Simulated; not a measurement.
Neutral roentgenium, configuration [Rn] 5f14 6d9 7s2 (a chosen configuration; the ground configuration is not known). Calculated with a radial shooting solver on a logarithmic mesh with Libxc functionals: non-relativistic Kohn-Sham, LDA (Slater exchange, Perdew-Wang correlation), spin-unpolarised, spherical densities, point nucleus; relativity is left out, which matters for an element this heavy.

Unscreened Slater integrals over Kohn-Sham orbitals (cm^-1). Empty in this configuration: 7p.

| integral | value |
|---|---|
| F0(7s,7s) | 58126 |
| F0(7s,6d) | 70825 |
| G2(7s,6d) | 11852 |
| F0(7s,6p) | 73180 |
| G1(7s,6p) | 3820.2 |
| F0(7s,6s) | 73685 |
| G0(7s,6s) | 2371.8 |
| F0(7s,7p) | 48412 |
| G1(7s,7p) | 29672 |
| F0(6d,6d) | 115230 |
| F2(6d,6d) | 60779 |
| F4(6d,6d) | 40587 |
| F0(6d,6p) | 129850 |
| F2(6d,6p) | 66183 |
| G1(6d,6p) | 79795 |
| G3(6d,6p) | 49966 |
| F0(6d,6s) | 133340 |
| G2(6d,6s) | 56981 |
| F0(6d,7p) | 54290 |
| F2(6d,7p) | 14111 |
| G1(6d,7p) | 5275.0 |
| G3(6d,7p) | 4225.3 |
| F0(6p,6p) | 152750 |
| F2(6p,6p) | 83799 |
| F0(6p,6s) | 158940 |
| G1(6p,6s) | 110570 |
| F0(6p,7p) | 55305 |
| F2(6p,7p) | 9813.6 |
| G0(6p,7p) | 1312.4 |
| G2(6p,7p) | 1803.7 |
| F0(6s,6s) | 166170 |
| F0(6s,7p) | 55537 |
| G1(6s,7p) | 1941.1 |
| F0(7p,7p) | 42536 |
| F2(7p,7p) | 22278 |

Derived for the open shells (J is the average intra-shell exchange parameter used in DFT+U). 6d: Racah B = F2/49 - 5 F4/441 = 780.2 cm^-1, C = 35 F4/441 = 3221 cm^-1, C/B = 4.13, F4/F2 = 0.668, J = (F2 + F4)/14 = 7240 cm^-1.

Run time: the calculation behind this took 0.14 s (wall time) on one thread (processor not recorded).
